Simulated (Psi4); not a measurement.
C3H7, charge +1, singlet, geometry from GFN2-xTB (a state made from the parent by changing its charge). Base run: SVWN/pcseg-1 (Psi4).

The Psi4 input:
```
memory 2 GB

molecule mol {
1 1
C     1.247020    0.221980    0.190729
C     0.032155   -0.279220   -0.356409
C    -1.275070    0.021593    0.120178
H     1.914255   -0.617450    0.440331
H     1.122607    0.886622    1.042594
H     1.838360    0.704933   -0.602505
H     0.109284   -0.948985   -1.211328
H    -1.814319   -0.913696    0.336031
H    -1.890215    0.408688   -0.706805
H    -1.304604    0.693774    0.974696
}

set {
  basis pcseg-1
  reference rks
}

energy('svwn')
print_variables()
```

The base run was repeated with changes; each row names its change, and settings that it needs were set with it.

```json
[
 {"change": "base", "ΔE vs base (mEh)": "0.000", "SCF cycles": "8", "grid points": "215207", "basis functions": "77"},
 {"change": "scf_type = out_of_core", "ΔE vs base (mEh)": "0.069", "SCF cycles": "8", "grid points": "215207", "basis functions": "77"},
 {"change": "d_convergence = 1e-8", "ΔE vs base (mEh)": "0.000", "SCF cycles": "10", "grid points": "215207", "basis functions": "77"},
 {"change": "df_basis_scf = cc-pvqz-jkfit", "ΔE vs base (mEh)": "0.038", "SCF cycles": "8", "grid points": "215207", "basis functions": "77"},
 {"change": "e_convergence = 1e-4", "ΔE vs base (mEh)": "0.000", "SCF cycles": "8", "grid points": "215207", "basis functions": "77"},
 {"change": "scf_initial_accelerator = none", "ΔE vs base (mEh)": "0.000", "SCF cycles": "8", "grid points": "215207", "basis functions": "77"},
 {"change": "diis_max_vecs = 3", "ΔE vs base (mEh)": "0.000", "SCF cycles": "13", "grid points": "215207", "basis functions": "77"},
 {"change": "dft_basis_tolerance = 1e-8", "ΔE vs base (mEh)": "0.000", "SCF cycles": "8", "grid points": "213933", "basis functions": "77"},
 {"change": "soscf = true", "ΔE vs base (mEh)": "0.000", "SCF cycles": "6", "grid points": "215207", "basis functions": "77"},
 {"change": "dft_radial_points = 150", "ΔE vs base (mEh)": "0.000", "SCF cycles": "8", "grid points": "427241", "basis functions": "77"},
 {"change": "cholesky_tolerance = 1e-6 (with scf_type cd)", "ΔE vs base (mEh)": "0.067", "SCF cycles": "8", "grid points": "215207", "basis functions": "77"},
 {"change": "scf_type = direct", "ΔE vs base (mEh)": "0.069", "SCF cycles": "10", "grid points": "215207", "basis functions": "77"},
 {"change": "puream = false", "ΔE vs base (mEh)": "___", "SCF cycles": "8", "grid points": "215207", "basis functions": "___"}
]
```

Some entries are withheld; supply them.


- puream = false, ΔE vs base (mEh): -2.328
- puream = false, basis functions: 80
